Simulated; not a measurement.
Ionisation ladder of radon, from Rn XXIII to Rn XLIV. Each ion is in the ground configuration listed by NIST, and IE = E(next ion) - E(this ion). All-electron calculation, scalar-relativistic Kohn-Sham, PBEsol, spin-polarised, spherical densities, finite nucleus; open shells are filled with parallel spins first (spin-orbit coupling, left out, can overturn this in heavy ions); Fermi nuclear charge, rms radius 5.6915 fm. Program: a radial shooting solver on a logarithmic mesh with Libxc functionals.

species              configuration  E (hartree)  IE, Delta-SCF (eV)  -e(HOMO) (eV)     HOMO  <r> HOMO (bohr)  IE, NIST (eV)    kind  error (eV)
Rn XXIII    [Kr] 4d10 4f14 5s2 5p2  -23353.7786              603.82         590.06    5p up            0.772            640  theory       -36.2
Rn XXIV     [Kr] 4d10 4f14 5s2 5p1  -23331.5886              632.05         618.39    5p up            0.765            680  theory       -47.9
Rn XXV          [Kr] 4d10 4f14 5s2  -23308.3611              750.54         735.69       5s            0.702            760  theory        -9.5
Rn XXVI         [Kr] 4d10 4f14 5s1  -23280.7791              784.26         769.26    5s up            0.697            800  theory       -15.7
Rn XXVII            [Kr] 4d10 4f14  -23251.9579              902.78         876.29       4f            0.387            850  theory       +52.8
Rn XXVIII           [Kr] 4d10 4f13  -23218.7812              956.90         929.88  4f down            0.382            920  theory       +36.9
Rn XXIX             [Kr] 4d10 4f12  -23183.6159              1012.1         984.55  4f down            0.377            980  theory       +32.1
Rn XXX              [Kr] 4d10 4f11  -23146.4227              1068.3         1040.3  4f down            0.372           1050  theory       +18.3
Rn XXXI             [Kr] 4d10 4f10  -23107.1631              1125.6         1097.0  4f down            0.368           1110  theory       +15.6
Rn XXXII             [Kr] 4d10 4f9  -23065.7997              1183.8         1154.8  4f down            0.364           1180  theory        +3.8
Rn XXXIII            [Kr] 4d10 4f8  -23022.2962              1243.0         1213.6  4f down            0.359           1250  theory        -7.0
Rn XXXIV             [Kr] 4d10 4f7  -22976.6173              1318.0         1287.6    4f up            0.354           1310  theory        +8.0
Rn XXXV              [Kr] 4d10 4f6  -22928.1834              1380.1         1349.2    4f up            0.350           1390  theory        -9.9
Rn XXXVI             [Kr] 4d10 4f5  -22877.4658              1443.2         1411.9    4f up            0.346           1460  theory       -16.8
Rn XXXVII            [Kr] 4d10 4f4  -22824.4285              1507.3         1475.5    4f up            0.342           1520  theory       -12.7
Rn XXXVIII           [Kr] 4d10 4f3  -22769.0360              1572.3         1540.1    4f up            0.339           1590  theory       -17.7
Rn XXXIX             [Kr] 4d10 4f2  -22711.2539              1638.3         1605.6    4f up            0.335           1660  theory       -21.7
Rn XL                [Kr] 4d10 4f1  -22651.0485              1705.1         1672.0    4f up            0.332           1720  theory       -14.9
Rn XLI                   [Kr] 4d10  -22588.3872              2049.4         2019.3       4d            0.353           2033  theory       +16.4
Rn XLII                   [Kr] 4d9  -22513.0717              2112.8         2082.5  4d down            0.350           2094  theory       +18.8
Rn XLIII                  [Kr] 4d8  -22435.4290              2176.5         2146.0  4d down            0.348           2158  theory       +18.5
Rn XLIV                   [Kr] 4d7  -22355.4448              2240.5         2209.9  4d down            0.346           2227  theory       +13.5

Reference values: NIST Atomic Spectra Database (exp. = measured, semi-emp. = semi-empirical, theory = theoretical value adopted there). The ionisation energy per charge of the ion left behind rises most, in proportion, at Rn XLI ([Kr] 4d10), from 42.628 to 49.986 eV. Open shells are spherical and high-spin; term and fine-structure splittings are not resolved. Spin-orbit splitting is averaged out at the scalar-relativistic level.

Cost: 23 timed runs behind this took 0.16 to 0.23 s of wall time each (median 0.19 s), on one thread (processor not recorded).
